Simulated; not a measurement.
All-electron atom: the gallium ion Ga19+ in [Ne] 3s2. Calculated with a radial shooting solver on a logarithmic mesh with Libxc functionals: non-relativistic Kohn-Sham, revPBE, spin-polarised, spherical densities, point nucleus.

Unscreened Slater integrals over Kohn-Sham orbitals (cm^-1). They are taken over the spin-up orbitals.

integral,value
"F0(3s,3s)",360360
"F0(3s,2p)",472490
"G1(3s,2p)",47826
"F0(3s,2s)",462190
"G0(3s,2s)",37817
"F0(3s,1s)",535220
"G0(3s,1s)",25094
"F0(2p,2p)",1059200
"F2(2p,2p)",503400
"F0(2p,2s)",967460
"G1(2p,2s)",551730
"F0(2p,1s)",1443300
"G1(2p,1s)",255450
"F0(2s,2s)",909130
"F0(2s,1s)",1274200
"G0(2s,1s)",119640
"F0(1s,1s)",4172800

Cost: the run behind this took 0.08 s (wall time) on one thread (processor not recorded).
